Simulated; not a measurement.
Species: H6AlSi2, SMILES `[SiH3][Al][SiH3]` (charge 0, multiplicity 2), formula H₆AlSi₂.

How many basis functions does frozen-core CCSD(T)/cc-pVTZ // PBE0-D3(BJ)/def2-TZVP use, how many core orbitals are frozen, and how many electrons are correlated?

186 basis functions and 15 frozen orbitals, which leaves 17 correlated electrons. Core time is of the order of minutes.
